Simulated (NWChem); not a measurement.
Molecule: C₂H₄O₂; SMILES C1OCO1

```xyz
8

C      0.9689     0.0000     0.0000
O      0.0000    -1.0241     0.0000
C     -0.9689     0.0000     0.0000
O      0.0000     1.0241     0.0000
H      1.6075     0.0000    -0.9068
H      1.6075     0.0000     0.9068
H     -1.6075     0.0000     0.9068
H     -1.6075     0.0000    -0.9068
```
Atoms are numbered in this order, from 1.

Program: NWChem. Coordinates come from a PBE0/def2-SVP optimisation. Level PBE/def2-SVP: energy and gradient on several grids; changes count from the extra-fine grid, which is no exact limit either.

Problem. Which is the coarsest grid (medium; coarse; xfine; fine; xcoarse) from which on the energy stays within 50 μHa and each gradient component within 100 μHa/bohr of xfine?

Solution. medium.
```json
[
 {"grid": "xcoarse", "size of the energy change (μHa)": "700", "largest change of a gradient component (μHa/bohr)": "4000"},
 {"grid": "coarse", "size of the energy change (μHa)": "10", "largest change of a gradient component (μHa/bohr)": "200"},
 {"grid": "medium", "size of the energy change (μHa)": "< 10", "largest change of a gradient component (μHa/bohr)": "< 30"},
 {"grid": "fine", "size of the energy change (μHa)": "< 10", "largest change of a gradient component (μHa/bohr)": "< 30"},
 {"grid": "xfine", "size of the energy change (μHa)": "< 10", "largest change of a gradient component (μHa/bohr)": "< 30"}
]
```
